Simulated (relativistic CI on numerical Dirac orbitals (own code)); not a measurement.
## Energy levels of Bk XXXVI

Method of calculation: Dirac-Coulomb-Breit CI, separate exchange-only KLI orbitals for each configuration, QED by a radiative potential, unscaled Slater integrals (own radial code, finite nucleus).

CI space (outside the closed core [Kr]): 4d10 4f14 5s2, 4d10 4f14 5s 5p, 4d10 4f14 5s 5d, 4d10 4f14 5s 5f, 4d10 4f13 5s2 5p, 4d10 4f14 5p 5d, 4d10 4f14 5s 5g, 4d10 4f13 5s2 5d, 4d10 4f14 5s 6s, 4d10 4f14 5p 5g, 4d10 4f14 5d 5f, 4d10 4f14 5s 6p, 4d10 4f13 5s2 5f, 4d10 4f14 5s 6d, 4d10 4f13 5s2 6s, 4d9 4f14 5s2 5p, 4d10 4f14 5p2, 4d10 4f13 5p3, 4d10 4f13 5p2 5d, 4d10 4f14 5d2, 4d10 4f13 5p 5d2, 4d10 4f13 5d3, 4d10 4f14 5f2, 4d10 4f13 5p 5f2, 4d10 4f13 5d 5f2, 4d10 4f14 5p 5f, 4d10 4f13 5p2 5f, 4d10 4f13 5p 5d 5f, 4d10 4f14 5g2, 4d10 4f13 5p 5g2, 4d10 4f13 5d 5g2, 4d10 4f14 5d 5g, 4d10 4f13 5p 5d 5g, 4d10 4f13 5d2 5g. Double excitations out of closed p, d and f shells are left out; levels of such configurations are missing from the list, as are those of other unlisted configurations, and high levels can miss mixing partners. These lack a partner that the ground configuration has and come out too high: 4d10 4f13 5s2 6s, 4d9 4f14 5s2 5p, 4d10 4f13 5s2 5f.

| No. | Configuration | Term | J | E (eV) | % | jj configuration (%) |
| --- | --- | --- | --- | --- | --- | --- |
| 1 | 4d10 4f14 5s2 | 1S | 0 | 0.000 | 99 | closed (99) |
| 2 | 4d10 4f14 5s 5p | 3P° | 0 | 69.881 | 100 | 5s 5p1/2 (100) |
| 3 | 4d10 4f14 5s 5p | 3P° | 1 | 75.541 | 74 | 5s 5p1/2 (99) |
| 4 | 4d10 4f14 5p2 | 3P | 0 | 158.182 | 69 | 5p1/2^2 (99) |
| 5 | 4d10 4f14 5s 5p | 3P° | 2 | 174.293 | 100 | 5s 5p3/2 (100) |
| 6 | 4d10 4f14 5s 5p | 1P° | 1 | 185.977 | 73 | 5s 5p3/2 (99) |
| 7 | 4d10 4f14 5p2 | 3P | 1 | 257.155 | 100 | 5p1/2 5p3/2 (100) |
| 8 | 4d10 4f14 5p2 | 1D | 2 | 258.389 | 64 | 5p1/2 5p3/2 (97) |
| 9 | 4d10 4f13 5s2 5p | 3D | 3 | 277.601 | 57 | 4f7/2^7 5p1/2 (100) |
| 10 | 4d10 4f13 5s2 5p | 3G | 4 | 278.154 | 43 | 4f7/2^7 5p1/2 (100) |
| 11 | 4d10 4f13 5s2 5p | 3G | 3 | 293.388 | 75 | 4f5/2^5 4f7/2^8 5p1/2 (100) |
| 12 | 4d10 4f13 5s2 5p | 3F | 2 | 294.723 | 42 | 4f5/2^5 4f7/2^8 5p1/2 (98) |
| 13 | 4d10 4f14 5s 5d | 3D | 1 | 300.223 | 100 | 5s 5d3/2 (100) |
| 14 | 4d10 4f14 5s 5d | 3D | 2 | 302.903 | 75 | 5s 5d3/2 (93) |
| 15 | 4d10 4f14 5s 5d | 3D | 3 | 319.303 | 100 | 5s 5d5/2 (100) |
| 16 | 4d10 4f14 5s 5d | 1D | 2 | 324.246 | 72 | 5s 5d5/2 (92) |
| 17 | 4d10 4f14 5p2 | 3P | 2 | 363.600 | 61 | 5p3/2^2 (97) |
| 18 | 4d10 4f14 5p2 | 1S | 0 | 368.949 | 69 | 5p3/2^2 (99) |
| 19 | 4d10 4f14 5p 5d | 3F° | 2 | 374.859 | 76 | 5p1/2 5d3/2 (100) |
| 20 | 4d10 4f13 5s2 5p | 3G | 5 | 381.753 | 100 | 4f7/2^7 5p3/2 (100) |
| 21 | 4d10 4f13 5s2 5p | 1D | 2 | 382.394 | 53 | 4f7/2^7 5p3/2 (99) |
| 22 | 4d10 4f13 5s2 5p | 1F | 3 | 383.737 | 43 | 4f7/2^7 5p3/2 (99) |
| 23 | 4d10 4f13 5s2 5p | 3F | 4 | 385.211 | 72 | 4f7/2^7 5p3/2 (100) |
| 24 | 4d10 4f14 5p 5d | 3D° | 1 | 386.190 | 53 | 5p1/2 5d3/2 (99) |
| 25 | 4d10 4f13 5s2 5p | 3D | 1 | 396.203 | 100 | 4f5/2^5 4f7/2^8 5p3/2 (100) |
| 26 | 4d10 4f13 5s2 5p | 3G | 4 | 398.327 | 53 | 4f5/2^5 4f7/2^8 5p3/2 (100) |
| 27 | 4d10 4f13 5s2 5p | 3F | 2 | 399.610 | 55 | 4f5/2^5 4f7/2^8 5p3/2 (99) |
| 28 | 4d10 4f14 5p 5d | 3P° | 2 | 400.093 | 48 | 5p1/2 5d5/2 (100) |
| 29 | 4d10 4f14 5p 5d | 3F° | 3 | 400.281 | 52 | 5p1/2 5d5/2 (98) |
| 30 | 4d10 4f13 5s2 5p | 3F | 3 | 400.760 | 49 | 4f5/2^5 4f7/2^8 5p3/2 (99) |
| 31 | 4d10 4f14 5s 5f | 3F° | 3 | 467.975 | 47 | 5s 5f5/2 (85) |
| 32 | 4d10 4f14 5s 5f | 3F° | 2 | 469.894 | 97 | 5s 5f5/2 (97) |
| 33 | 4d10 4f14 5s 5f | 3F° | 4 | 473.733 | 96 | 5s 5f7/2 (96) |
| 34 | 4d10 4f14 5s 5f | 3F° | 3 | 475.719 | 51 | 5s 5f7/2 (91) |
| 35 | 4d10 4f14 5p 5d | 3D° | 2 | 483.520 | 48 | 5p3/2 5d3/2 (95) |
| 36 | 4d10 4f14 5p 5d | 3P° | 0 | 485.237 | 100 | 5p3/2 5d3/2 (100) |
| 37 | 4d10 4f14 5p 5d | 3P° | 1 | 486.299 | 62 | 5p3/2 5d3/2 (99) |
| 38 | 4d10 4f14 5p 5d | 3F° | 3 | 489.791 | 36 | 5p3/2 5d3/2 (71) |
| 39 | 4d10 4f14 5p 5d | 3F° | 4 | 498.169 | 96 | 5p3/2 5d5/2 (96) |
| 40 | 4d10 4f14 5p 5d | 3P° | 2 | 501.867 | 47 | 5p3/2 5d5/2 (98) |
| 41 | 4d10 4f13 5s2 5d | 3P° | 2 | 506.441 | 65 | 4f7/2^7 5d3/2 (98) |
| 42 | 4d10 4f13 5s2 5d | 3H° | 5 | 508.789 | 50 | 4f7/2^7 5d3/2 (99) |
| 43 | 4d10 4f13 5s2 5d | 3F° | 3 | 510.211 | 42 | 4f7/2^7 5d3/2 (99) |
| 44 | 4d10 4f13 5s2 5d | 3G° | 4 | 511.286 | 44 | 4f7/2^7 5d3/2 (99) |
| 45 | 4d10 4f14 5p 5d | 3D° | 3 | 511.809 | 47 | 5p3/2 5d5/2 (86) |

Energies count from the lowest computed level; ° marks odd parity. Filled j subshells are mostly left out of the jj labels.

The mean weight of the leading LS term, summed over parents, in these 45 levels is 68 %, and that of the leading jj configuration (from the same eigenvectors) 97 %, so jj coupling describes them better and the LS labels are nominal.

At this charge energies of transitions that change n are usually good to better than 1 %, and those within a shell (Δn = 0) to a few per cent.

LS names give the leading component of a level, which can be under half, so a name can repeat, a term be missing and a line seem to break the LS rules.

Timing: the run behind this took 10 s on one thread of Intel Xeon 6975P-C (Granite Rapids). The host was shared, so the time is rough.
